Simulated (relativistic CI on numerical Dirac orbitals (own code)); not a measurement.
Computed by Dirac-Coulomb-Breit CI, separate exchange-only KLI orbitals for each configuration, QED by a radiative potential, unscaled Slater integrals (own radial code, finite nucleus).

Configuration list (outside the closed core [Kr]): 4d10 4f14 5s, 4d10 4f14 5p, 4d10 4f13 5s2, 4d10 4f14 5d, 4d10 4f13 5s 5p, 4d10 4f14 5f, 4d10 4f14 5g, 4d10 4f13 5s 5d, 4d10 4f14 6s, 4d10 4f14 6p, 4d9 4f14 5s2, 4d10 4f13 5s 5f, 4d10 4f13 5s 6s, 4d10 4f14 6d, 4d10 4f13 5s 6p, 4d9 4f14 5s 5p, 4d10 4f14 6f, 4d10 4f14 7s. Double excitations out of closed p, d and f shells are left out; levels of such configurations are missing from the list, as are those of other unlisted configurations, and high levels can miss mixing partners.

At this charge energies of transitions that change n are usually good to better than 1 %, and those within a shell (Δn = 0) to a few per cent.

Outline of the computed level scheme of Ac XXIX. Lowest level of each configuration: 4d10 4f14 5s 2S_1/2 at 0.000 eV; 4d10 4f14 5p 2P°_1/2 at 62.053 eV; 4d10 4f13 5s2 2F°_7/2 at 114.470 eV; 4d10 4f13 5s 5p 4D_7/2 at 168.323 eV; 4d10 4f14 5d 2D_3/2 at 217.213 eV; 4d10 4f13 5s 5d 4P°_5/2 at 327.077 eV.

Some strong electric-dipole decays among the lowest 45 levels: 4d10 4f13 5s 5d 4H°_11/2 → 4d10 4f13 5s 5p 4G_9/2 (6.2e+11 s⁻¹); 4d10 4f14 5d 2D_3/2 → 4d10 4f14 5p 2P°_1/2 (6.2e+11 s⁻¹); 4d10 4f13 5s 5d 2P°_3/2 → 4d10 4f13 5s 5p 2D_5/2 (5.8e+11 s⁻¹); 4d10 4f13 5s 5d 4H°_7/2 → 4d10 4f13 5s 5p 4G_5/2 (5.2e+11 s⁻¹); 4d10 4f13 5s 5p 2F_5/2 → 4d10 4f13 5s2 2F°_5/2 (4.8e+11 s⁻¹); 4d10 4f13 5s 5p 2F_7/2 → 4d10 4f13 5s2 2F°_7/2 (4.8e+11 s⁻¹); 4d10 4f13 5s 5d 4F°_5/2 → 4d10 4f13 5s 5p 2D_5/2 (4.7e+11 s⁻¹); 4d10 4f13 5s 5p 2G_7/2 → 4d10 4f13 5s2 2F°_5/2 (4.5e+11 s⁻¹).

LS names give the leading component of a level, which can be under half, so a name can repeat, a term be missing and a line seem to break the LS rules.

Cost: the calculation behind this needed 1.2 s (wall time) on one thread of Arm Neoverse V2. The host was shared, so the time is rough.
